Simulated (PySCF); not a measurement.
Someone meant to run TPSS/3-21G in PySCF on Cl4V (SMILES [Cl][V]([Cl])([Cl])[Cl]), doublet, at a GFN2-xTB geometry (such geometries of metal compounds can be far from the true shape).

The PySCF input:
```python
from pyscf import gto, scf, dft

mol = gto.Mole()
mol.atom = '''
    V     0.00000000    0.00000000    0.00000000
    Cl    1.68640898   -0.39049992   -1.07430154
    Cl    0.63181644    0.30687967    1.91238648
    Cl   -0.90946576    1.55036739   -0.95907361
    Cl   -1.40875965   -1.46674714    0.12098867
'''
mol.basis = '3-21g'
mol.spin = 1
mol.verbose = 3
mol.build()

mf = dft.UKS(mol)
mf.functional = 'tpss'
mf.kernel()
```

Output, abridged:

```
<class 'pyscf.dft.uks.UKS'> does not have attributes  functional

SCF not converged.
SCF energy = -2763.51956919203 after 50 cycles  <S^2> = 0.76014243  2S+1 = 2.0101168
```

Why isn't this the intended calculation, and what should change?

The functional was set on a name that is no attribute, so the default LDA ran. The run doesn't converge: `SCF not converged.`. Mend: mf.xc.
```diff
 mf = dft.UKS(mol)
-mf.functional = 'tpss'
+mf.xc = 'tpss'
 mf.kernel()
```
The mended run converges to -2771.63140 Eh.
